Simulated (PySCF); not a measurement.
Structure problem from calculated spectra and properties.

Elements present: C, H, O, P and Si. Monoisotopic mass: 193.9984 u.

| Property | Result |
| --- | --- |
| Rotational structure | rotational constants A, B, C: 0.990, 0.798, 0.469 GHz [GFN2-xTB] |
| NMR, other nuclei | isotropic shieldings of nuclei other than C and H, by class: -490 (1 O), -52 (1 O), 110 (1 O), 395 (1 Si), 432 (1 Si), 611 (1 P) ppm [GIAO PBE0/pcSseg-1] |
| Dipole | 2.73 D [PBE0/pcSseg-1] |
| 13C NMR | chemical shifts (computed TMS as zero) by class: 271.7 (1 C), 187.0 (1 C), 49.3 (1 C), 21.7 (1 C) ppm [GIAO PBE0/pcSseg-1] |
| 1H NMR | chemical shifts (computed TMS as zero) by class: 12.09 (1 H), 5.75 (1 H), 5.00 (1 H), 4.90 (1 H), 4.65 (1 H), 3.30 (1 H), 2.29 (3 H), 0.76 (2 H) ppm [GIAO PBE0/pcSseg-1] |

Electronic properties: PySCF, gas phase, density fitting. Levels stand in brackets. Geometry: GFN2-xTB, one conformer, isolated molecule. Each NMR value is the plain mean over a class of atoms that symmetry, rotation or inversion makes alike.

Task: Which formula fits the mass and the elements?

Result: C4H11O3PSi2 (calculated 193.9984). No other formula that holds each of these elements comes within 0.0003 u with a fitting electron parity and a possible valence count.

Task: What is the compound? Reason from the data.

Result: Numbering: `[CH3:1][C:2](=[O:3])[O:4][C@@H:5]([SiH2:6][PH2:7])[SiH2:8][CH:9]=[O:10]`. 4 carbons fall into 4 classes; from least to most shielded: carbonyl carbon [C9] (271.7 ppm), ester carbonyl carbon [C2] (187.0 ppm), sp3 carbon bound to oxygen [C5] (49.3 ppm), methyl carbon next to a carbonyl [C1] (21.7 ppm). Hydrogen classes from least to most shielded: 1 H on a carbonyl carbon, C9 (12.09 ppm), 1 H on an SiH2 silicon, Si6 (5.75 ppm), 1 H on an SiH2 silicon, Si8 (5.00 ppm), 1 H on an SiH2 silicon, Si8 (4.90 ppm), 1 H on an SiH2 silicon, Si6 (4.65 ppm), 1 H on an sp3 carbon bound to oxygen, C5 (3.30 ppm), 3 H on a methyl carbon next to a carbonyl, C1 (2.29 ppm), 2 H on a three-coordinate phosphorus, P7 (0.76 ppm). The other shieldings belong to: -490 ppm, carbonyl oxygen [O10]; -52 ppm, ester carbonyl oxygen [O3]; 110 ppm, ester single-bonded oxygen [O4]; 395 ppm, SiH2 silicon [Si6]; 432 ppm, SiH2 silicon [Si8]; 611 ppm, three-coordinate phosphorus [P7]. The optimised geometry has point group C1 and is an asymmetric top. Structure: `CC(=O)O[C@@H]([SiH2]P)[SiH2]C=O`. Computed isomers that give other values at the same levels: `C[Si@@]1(P)C[C@H](OC=O)[SiH2]O1` (13C chemical shifts (computed TMS as zero) by class: 170.9 (1 C), 67.8 (1 C), 22.6 (1 C), 8.2 (1 C) ppm); `COC(=O)[C@@H]([SiH2]P)[SiH2]C=O` (13C chemical shifts (computed TMS as zero) by class: 239.2 (1 C), 184.9 (1 C), 52.5 (1 C), 21.5 (1 C) ppm). The assignments are read from this structure; whether some other isomer fits the data as well wasn't checked. The mirror image fits equally.

Timing: 3 timed runs behind this (PBE0/pcSseg-1 NMR shielding; inputs of 21 atoms) took 72 s to 3.3 min of wall time each, on one thread of Arm Neoverse V1 or Intel Xeon at 2.5 GHz. The hosts were shared with other jobs.
